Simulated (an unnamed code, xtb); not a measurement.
PBE-D3(BJ) against CCSD(T) for [SnH3]+, multiplicity 1. Each level is taken at its own relaxed geometries (xtb for GFN-FF, GFN1-xTB, GFN2-xTB; the unnamed code for the rest; where no basis is named, def2-TZVP with def2 ECPs; correlated levels with the program's default frozen cores; DFT functionals carry a dispersion term only where D3 is named).

The structure compared is the lowest at CCSD(T) among those that both levels reach and that pass the checks made (modes over 15 cm⁻¹, clear bonding, no singlet with degenerate open orbitals and, where defined, T1 under 0.022 for singlets or 0.03 for open shells and <S²> within 0.1 of the pure value). Its geometry at PBE-D3(BJ):

```xyz
4

Sn    -0.0002     0.0000    -0.0002
H      0.6659    -0.4605     1.4964
H     -0.3995     1.6289    -0.2879
H     -0.2663    -1.1684    -1.2084
```
Charge +1, spin multiplicity 1.

```json
[
 {"quantity": "mean Sn–H bond (Å)", "GFN-FF": "1.730", "GFN1-xTB": "1.662", "GFN2-xTB": "1.734", "HF": "1.678", "PBE-D3(BJ)": "1.702", "PBE0-D3(BJ)": "1.686", "MP2": "1.668", "CCSD(T)": "?"},
 {"quantity": "highest mode (cm⁻¹)", "GFN-FF": "-", "GFN1-xTB": "2004", "GFN2-xTB": "1528", "HF": "2155", "PBE-D3(BJ)": "1973", "PBE0-D3(BJ)": "2054", "MP2": "2151", "CCSD(T)": "?"},
 {"quantity": "harmonic zero-point energy (kcal/mol)", "GFN-FF": "-", "GFN1-xTB": "11.00", "GFN2-xTB": "8.39", "HF": "12.35", "PBE-D3(BJ)": "11.16", "PBE0-D3(BJ)": "11.64", "MP2": "12.18", "CCSD(T)": "?"}
]
```

**Question.** Estimate the withheld CCSD(T) values from the levels shown.

**Answer.** 
- mean Sn–H bond (Å), CCSD(T): 1.680
- highest mode (cm⁻¹), CCSD(T): 2083
- harmonic zero-point energy (kcal/mol), CCSD(T): 11.80

PBE-D3(BJ) − CCSD(T): mean Sn–H bond (Å) +0.022; highest mode (cm⁻¹) -110; harmonic zero-point energy (kcal/mol) -0.64.

A dash: that level gave no like point that passes the checks, or, for GFN-FF, its modes and saddle points are not compared.

The ab initio and DFT runs are restricted. Only some starts were tried; other isomers or loose complexes may lie lower. Modes are matched by rank, not by symmetry. 

CCSD(T) is a level with limits of its own, so these are differences from it and not errors. Differences are taken before rounding.
CCSD(T): Frozen orbitals beyond the core potentials: 4.
GFN-FF builds its bonding topology from the geometry at which each relaxation starts.
Bonds are judged by distance (1.2 times the sum of covalent radii, 1.32 for bridging hydrogen, 1.5 where pieces are held stiffly; atoms across a flat four-ring of two O, N, S or halogen bridges, and doubly bridged s-block atoms, are not joined).
